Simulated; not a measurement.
Reactions of `[GeH3][S]S[AsH2]`.

Gas-phase electronic energies from the program, PBE0-D4/def2-TZVP geometries. CCSD(T)/CBS is the MP2 limit (def2-TZVPP, def2-QZVPP) plus CCSD(T) − MP2 in def2-TZVPP, frozen cores. This one scheme is used for every species, atoms too. DFT in def2-TZVPP. No spin–orbit coupling; open shells (•) take unrestricted orbitals. Spin–orbit coupling would lower the free atoms: a little for S; clearly for Ge. Bonds to As, Ge are less sure, by a few kJ/mol each and by 10 to 20 or more in all where they break to atoms, as the def2 sets lack core-valence functions. Scalar relativity is left out up to krypton. One conformer a species, not always the lowest.

```
                                                              reaction  PBE0-D4 (kJ/mol)
                          `[GeH3][S]S[AsH2]` → As• + Ge• + 5 H• + 2 S•              2285
                   `[GeH3][S]S[AsH2]` + H₂O → `O[AsH2]` + `S[S][GeH3]`                65
`[GeH3][S]S[AsH2]` + `N[SiH2]C=O` → `N[SiH]([AsH2])C=O` + `S[S][GeH3]`               -12
                `[GeH3][S]S[AsH2]` + CH₃OH → `CO[AsH2]` + `S[S][GeH3]`                54
                `[GeH3][S]S[AsH2]` + CH₃SH → `CS[AsH2]` + `S[S][GeH3]`                 7
                       `[GeH3][S]S[AsH2]` + H₂ → arsine + `S[S][GeH3]`                 6
         `[GeH3][S]S[AsH2]` + silanol → `[SiH3]O[AsH2]` + `S[S][GeH3]`                59
```

(1) Give the CCSD(T)/CBS values in the same order. (An estimate is asked.)

Largest T1 diagnostic: 0.014, for `N[SiH2]C=O`.

## Answers

(1) The program gave: 2302, 64, -10, 48, 7, 5, 53 kJ/mol.

Wall-clock times of runs on species here (2 to 11 atoms): PBE0-D4/def2-TZVPP single point (14 runs), 0.05 to 11 s each; CCSD(T)/def2-QZVPP single point (5 runs), 0.15 s to 2.5 min each; CCSD(T)/def2-TZVPP single point (14 runs), 0.1 s to 5.9 min each; PBE0-D4/def2-TZVP vibrational analysis (14 runs), 0.15 s to 3.8 min each. They ran on 2 to 4 threads of various AMD EPYC, Arm Neoverse and Intel Xeon processors (where recorded). Some hosts were shared, and the program was a development build.
